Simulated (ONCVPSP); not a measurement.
**Logarithmic derivatives: Ra, ONCV**

- Element: radium (Ra)
- Generator: ONCVPSP 4.0.1
- Type: optimised norm-conserving Vanderbilt (ONCV)
- Functional: PBE
- Relativity: fully relativistic
- Frozen core: [Xe] 4f14 5d10
- Valence charge: 10
- Reference configuration: 6s2 6p6 7s1.75 (charge +0.25)
- Partial waves: 6s+7s: rc 2.75 bohr, ncon 4, nbas 7, qcut 5.3 1/bohr, 2 projectors; 6p: rc 2.80 bohr, ncon 4, nbas 7, qcut 5.9 1/bohr, 2 projectors, debl 1.4 Ha; d scattering state at 0.38 Ha: rc 2.45 bohr, ncon 4, nbas 7, qcut 3.4 1/bohr, 2 projectors, debl 0.8 Ha
- Local potential: polynomial inside 2.45 bohr (lpopt 3, dvloc0 0 Ha)
- Core correction: Teter function, fcfact 4.25, rcfact 1.65

Open shells are filled in proportion to 2j + 1.

In the d channel the program set the typed energies aside and used 0.050, 0.850 Ha (j = l + 1/2; the other j can differ).

The phase is arctan(r·R′/R) of the radial function R(r), unwrapped; energies in Ha, scanned from -3 to 5 Ha. A pole is an energy at which the radial function vanishes at the test radius. The pseudo phase is shifted by a multiple of π to meet the all-electron one at the reference energy, and phase errors are pseudo minus all-electron; the curves can meet again beyond the range given. Levels narrower than the energy grid can be missing from the lists of poles.

**Question.** For each channel, where are the poles, and over which energies does the pseudopotential scatter like the atom?

**Answer.**

```csv
channel,radius (bohr),reference energy (Ha),"poles, all-electron","poles, pseudo",unbroken range about the reference energy with phases within 0.05 rad,phase error 1 Ha above the reference energy (rad)
s,2.80,-0.16,"-1.19, 2.26","-1.19, 2.09, 3.90",below 2.5,-0.005
p3/2,2.85,-0.60,"-0.24, 3.25","-0.24, 3.20",below 4.4,-0.000
p1/2,2.85,-0.81,"-0.58, 2.72","-0.58, 2.52, 4.87",below 2.9,-0.001
d5/2,2.48,0.05,"-2.48, 1.58","1.57, 4.62",-2.3 to 2.5,-0.000
d3/2,2.48,0.05,"-2.68, 1.47","1.46, 4.70",-2.6 to 2.5,-0.000
```

Phases in the p3/2 channel:

```csv
E (Ha),all-electron,pseudo
-2.98,1.379,1.379
-2.54,1.352,1.352
-2.10,1.310,1.310
-1.66,1.231,1.231
-1.22,0.999,0.998
-0.78,-0.700,-0.700
-0.34,-1.516,-1.516
0.10,-1.707,-1.707
0.54,-1.908,-1.908
0.98,-2.592,-2.592
1.42,-4.135,-4.136
1.86,-4.482,-4.483
2.30,-4.598,-4.600
2.74,-4.661,-4.664
3.18,-4.706,-4.711
3.62,-4.746,-4.755
4.06,-4.791,-4.812
4.50,-4.855,-4.925
4.94,-4.992,-5.654
```

The ONCVPSP run behind this needed 6.3 s (wall time) on one thread (processor not recorded).
